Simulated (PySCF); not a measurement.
Trend along the sixth-period p block: MI molecules

PBE0 with triple-zeta basis sets in PySCF, for the lowest determinant that a PBE0 search found; no spin–orbit coupling. De refers to high-spin ground-configuration atoms. A positive dipole means M(−)I(+).

```csv
M,basis,state (unpaired electrons),Re (Å),ωe (cm⁻¹),De (eV),μ (D)
Tl,cc-pVTZ-PP,singlet (closed shell),2.849,148,3.57,-4.50
Pb,def2-TZVPP,doublet (π ↑),2.798,166,3.01,-3.18
At,def2-TZVPP,singlet (closed shell),2.746,195,1.94,-0.67
```

The shortest bond is that of AtI (2.746 Å), the longest that of TlI (2.849 Å). TlI is bound most strongly (3.57 eV) and AtI least (1.94 eV).

The rows differ in basis set, which adds steps of its own.

The state changes along the series, so neighbouring rows are not always alike in their bonding.

Spin–orbit coupling is left out, which matters for elements this heavy, above all for dissociation energies. States were picked by a PBE0 search and need not be the measured ground states.
